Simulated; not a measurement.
Born–Oppenheimer molecular dynamics of CH4F3Si (9 atoms, charge 0, multiplicity 2). It starts at the highest image of a converged band. Of that band: A vibrational analysis at the climbing image gives one clearly imaginary mode, 818i cm⁻¹, and a faint second one (40i cm⁻¹) that may be numerical noise or a soft torsion: probably a first-order saddle point.

Method: UKS PBE0-D4/6-31G*.

| Item | Value |
| --- | --- |
| ensemble | NVE (velocity Verlet) |
| time step | 0.5 fs |
| steps asked | 200 |
| starting velocities drawn for | 300 K |
| seed | 2599 |

Frames 2.5 fs apart, positions in Å, forces in eV/Å.

Velocities at 35 fs (Å/ps):

```
Si -0.05 1.31 -7.68
H 7.63 -13.90 4.15
H 0.92 1.95 11.64
H -3.31 -7.13 15.21
H 20.06 11.93 -41.96
C 0.74 -6.23 1.63
F -0.56 -0.77 9.62
F -2.90 1.05 0.64
F 1.72 2.10 0.65
```

```xyz
9
Properties=species:S:1:pos:R:3:forces:R:3 time_fs=35 energy_less_start_eV=-0.110 T=421
Si 0.030 0.034 -0.200 -0.11 0.15 -0.22
H -0.073 -0.649 1.119 -0.02 0.09 -0.08
H 1.436 0.480 -0.427 -0.10 0.02 0.05
H -0.916 1.203 -0.272 0.24 -0.21 0.11
H -0.352 -0.940 -1.249 -0.01 -0.07 -0.14
C -0.056 -0.052 3.299 0.90 -0.97 0.32
F -0.697 -1.047 3.901 0.11 0.39 -0.10
F 1.247 -0.085 3.598 -0.58 -0.02 -0.14
F -0.562 1.110 3.585 -0.43 0.62 0.21
9
Properties=species:S:1:pos:R:3:forces:R:3 time_fs=37.5 energy_less_start_eV=-0.115 T=427
Si 0.029 0.037 -0.220 0.01 -0.66 -0.03
H -0.055 -0.679 1.121 -0.06 0.23 -0.61
H 1.436 0.486 -0.397 -0.02 0.12 0.01
H -0.918 1.181 -0.232 0.03 0.04 0.02
H -0.301 -0.908 -1.353 0.03 0.25 0.36
C -0.053 -0.070 3.304 0.24 -0.09 0.50
F -0.699 -1.049 3.925 0.16 0.38 -0.14
F 1.239 -0.082 3.599 -0.17 -0.17 -0.08
F -0.559 1.116 3.587 -0.22 -0.10 -0.03
9
Properties=species:S:1:pos:R:3:forces:R:3 time_fs=40 energy_less_start_eV=-0.092 T=402
Si 0.029 0.039 -0.239 0.26 -0.89 -0.10
H -0.041 -0.696 1.089 -0.12 0.11 -0.61
H 1.434 0.500 -0.366 0.02 0.19 -0.03
H -0.920 1.161 -0.190 -0.16 0.26 -0.06
H -0.249 -0.863 -1.437 -0.01 0.33 0.59
C -0.048 -0.088 3.311 -0.49 0.75 0.54
F -0.699 -1.049 3.949 0.19 0.30 -0.12
F 1.230 -0.080 3.600 0.35 -0.32 0.02
F -0.555 1.121 3.588 -0.04 -0.73 -0.23
9
Properties=species:S:1:pos:R:3:forces:R:3 time_fs=42.5 energy_less_start_eV=-0.085 T=394
Si 0.030 0.039 -0.259 0.45 -0.23 -0.23
H -0.034 -0.708 1.023 -0.17 -0.27 -0.13
H 1.434 0.525 -0.337 -0.03 0.19 -0.05
H -0.929 1.156 -0.152 -0.12 0.18 -0.13
H -0.198 -0.800 -1.488 -0.14 0.12 0.37
C -0.045 -0.102 3.321 -1.02 1.33 0.44
F -0.699 -1.048 3.972 0.18 0.21 -0.07
F 1.223 -0.079 3.602 0.82 -0.43 0.12
F -0.553 1.125 3.590 0.03 -1.10 -0.33
9
Properties=species:S:1:pos:R:3:forces:R:3 time_fs=45 energy_less_start_eV=-0.069 T=376
Si 0.031 0.039 -0.279 0.49 0.81 -0.08
H -0.036 -0.737 0.950 -0.19 -0.63 0.37
H 1.431 0.561 -0.311 -0.13 0.13 -0.05
H -0.946 1.160 -0.121 0.08 -0.09 -0.20
H -0.156 -0.730 -1.519 -0.26 -0.23 -0.16
C -0.048 -0.110 3.334 -1.15 1.52 0.28
F -0.699 -1.046 3.995 0.14 0.14 -0.01
F 1.218 -0.080 3.603 1.04 -0.49 0.17
F -0.550 1.125 3.590 -0.02 -1.17 -0.31
9
Properties=species:S:1:pos:R:3:forces:R:3 time_fs=47.5 energy_less_start_eV=-0.092 T=402
Si 0.033 0.040 -0.299 0.41 1.10 0.41
H -0.050 -0.800 0.895 -0.15 -0.52 0.22
H 1.421 0.605 -0.288 -0.17 0.04 -0.04
H -0.958 1.159 -0.103 0.18 -0.27 -0.23
H -0.128 -0.673 -1.558 -0.28 -0.36 -0.45
C -0.056 -0.110 3.347 -0.81 1.28 0.10
F -0.698 -1.045 4.018 0.07 0.14 0.05
F 1.216 -0.082 3.605 0.92 -0.49 0.14
F -0.547 1.121 3.589 -0.18 -0.92 -0.20
9
Properties=species:S:1:pos:R:3:forces:R:3 time_fs=50 energy_less_start_eV=-0.146 T=461
Si 0.037 0.043 -0.319 0.25 0.35 0.61
H -0.073 -0.892 0.851 -0.04 0.00 -0.35
H 1.402 0.651 -0.268 -0.10 -0.04 -0.03
H -0.960 1.142 -0.098 0.06 -0.21 -0.19
H -0.116 -0.636 -1.621 -0.17 -0.11 -0.11
C -0.068 -0.104 3.362 -0.10 0.60 -0.06
F -0.697 -1.042 4.040 0.01 0.20 0.08
F 1.217 -0.085 3.608 0.54 -0.44 0.07
F -0.545 1.114 3.587 -0.44 -0.35 -0.01
9
Properties=species:S:1:pos:R:3:forces:R:3 time_fs=52.5 energy_less_start_eV=-0.140 T=455
Si 0.040 0.048 -0.337 0.10 -0.57 0.31
H -0.098 -0.985 0.788 0.08 0.44 -0.65
H 1.377 0.696 -0.248 0.06 -0.09 -0.01
H -0.959 1.115 -0.104 -0.20 0.02 -0.10
H -0.114 -0.605 -1.690 -0.04 0.19 0.39
C -0.081 -0.095 3.376 0.69 -0.36 -0.22
F -0.696 -1.039 4.064 -0.03 0.31 0.07
F 1.220 -0.090 3.611 0.09 -0.35 -0.01
F -0.544 1.107 3.585 -0.73 0.42 0.22
9
Properties=species:S:1:pos:R:3:forces:R:3 time_fs=55 energy_less_start_eV=-0.122 T=435
Si 0.044 0.051 -0.354 -0.03 -0.82 -0.09
H -0.118 -1.053 0.689 0.14 0.50 -0.46
H 1.355 0.734 -0.230 0.16 -0.13 0.01
H -0.970 1.088 -0.117 -0.35 0.15 0.00
H -0.115 -0.563 -1.738 0.07 0.29 0.52
C -0.090 -0.088 3.389 1.27 -1.25 -0.34
F -0.695 -1.035 4.087 -0.05 0.42 0.03
F 1.223 -0.096 3.613 -0.27 -0.25 -0.07
F -0.545 1.100 3.584 -0.95 1.10 0.39
9
Properties=species:S:1:pos:R:3:forces:R:3 time_fs=57.5 energy_less_start_eV=-0.135 T=449
Si 0.048 0.052 -0.372 -0.20 -0.14 -0.30
H -0.130 -1.093 0.564 0.14 0.12 0.08
H 1.342 0.765 -0.211 0.13 -0.20 0.02
H -1.001 1.069 -0.130 -0.20 0.02 0.04
H -0.111 -0.505 -1.756 0.12 0.19 0.16
C -0.093 -0.086 3.400 1.40 -1.58 -0.35
F -0.694 -1.030 4.111 -0.03 0.46 -0.01
F 1.226 -0.102 3.616 -0.43 -0.16 -0.07
F -0.550 1.097 3.585 -0.94 1.30 0.44
9
Properties=species:S:1:pos:R:3:forces:R:3 time_fs=60 energy_less_start_eV=-0.132 T=446
Si 0.052 0.053 -0.390 -0.36 0.79 -0.20
H -0.135 -1.127 0.443 0.10 -0.36 0.57
H 1.337 0.783 -0.190 0.04 -0.26 0.04
H -1.042 1.050 -0.140 0.10 -0.20 0.05
H -0.101 -0.436 -1.767 0.13 0.01 -0.44
C -0.089 -0.093 3.409 1.02 -1.17 -0.27
F -0.693 -1.023 4.134 0.01 0.42 -0.04
F 1.227 -0.110 3.618 -0.37 -0.10 -0.04
F -0.557 1.098 3.586 -0.66 0.87 0.34
9
Properties=species:S:1:pos:R:3:forces:R:3 time_fs=62.5 energy_less_start_eV=-0.144 T=460
Si 0.054 0.056 -0.409 -0.53 0.78 -0.03
H -0.133 -1.179 0.354 0.12 -0.25 0.51
H 1.333 0.787 -0.168 -0.02 -0.25 0.05
H -1.078 1.021 -0.148 0.27 -0.27 0.08
H -0.084 -0.366 -1.801 0.15 -0.02 -0.60
C -0.080 -0.105 3.417 0.27 -0.32 -0.15
F -0.692 -1.015 4.158 0.07 0.31 -0.05
F 1.226 -0.117 3.620 -0.13 -0.07 0.02
F -0.566 1.102 3.589 -0.21 0.09 0.15
```

Of the whole run (100 fs, mean temperature of the second half 453 K): The conserved energy stayed within 0.045 meV per atom of its start (net change 0.018 meV per atom), so the integration is sound. The kinetic energy rose, since the run started high on the potential surface and went downhill. It ends in pieces (CF3 + H4Si), so much of that is their flight and rotation, not heat. A run of 0.1 ps of so small a system gives no equilibrium averages.

Run time: 10 min on 2 threads of Arm Neoverse V1, on a shared host, peak memory 0.24 GiB.
